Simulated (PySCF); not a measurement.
calcium atom (Ca), singlet.

PySCF was given this input:
```python
from pyscf import gto, scf, dft

mol = gto.Mole()
mol.atom = '''
    Ca    0.000000    0.000000    0.000000
'''
mol.basis = 'sto-3g'
mol.charge = 0
mol.spin = 0
mol.verbose = 4
mol.build()

mf = dft.RKS(mol)
mf.xc = 'revpbe'
mf = mf.density_fit(auxbasis='def2-universal-jkfit')
mf.kernel()
```

### Question
What does this run give for the HOMO-LUMO gap, HOMO energy, dipole moment, total energy, number of basis functions?

### Answer

| Property | Value |
|---|---|
| HOMO-LUMO gap | 3.94 eV |
| HOMO energy | -2.34 eV |
| dipole moment | 0.00 D |
| total energy | -670.6123 Eh |
| number of basis functions | 13 |
